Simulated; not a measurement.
The structure below was handed to an optimiser as a first guess. CH4Si3, drawn as C=[si]1[siH][siH]1.

```xyz
8

C      2.0050    -0.0429     0.0507
Si    -1.5197    -0.9872     0.2400
Si    -1.4621     1.0510    -0.3154
Si     0.3379    -0.0072     0.0085
H      2.5704     0.8490    -0.1819
H      2.5193    -0.9579     0.3106
H     -2.2890    -2.1998     0.5562
H     -2.1618     2.2951    -0.6688
```
Charge 0, spin multiplicity 1.

### Question
Describe the outcome of relaxing it with PBE-D3(BJ)/def2-TZVP, restricted.

### Answer
After 6 energy evaluations the energy has fallen by 0.422 eV and the intended bonds are there. The end point (C2v): minimum.

Final geometry:
```xyz
8

C      2.1321    -0.0456     0.0540
Si    -1.6116    -1.0052     0.2433
Si    -1.5527     1.0729    -0.3234
Si     0.4187    -0.0089     0.0106
H      2.7224     0.8414    -0.1755
H      2.6716    -0.9569     0.3118
H     -2.4542    -2.2106     0.5564
H     -2.3262     2.3129    -0.6773
```

Another start of this set ends 1.07 eV lower at this level ([Si]1[C@@H]2[SiH2][Si@H]12; C1). Bonds are judged by distance (1.2 times the sum of covalent radii, 1.32 for bridging hydrogen, 1.5 where pieces are held stiffly; atoms across a flat four-ring of two O, N, S or halogen bridges, and doubly bridged s-block atoms, are not joined).
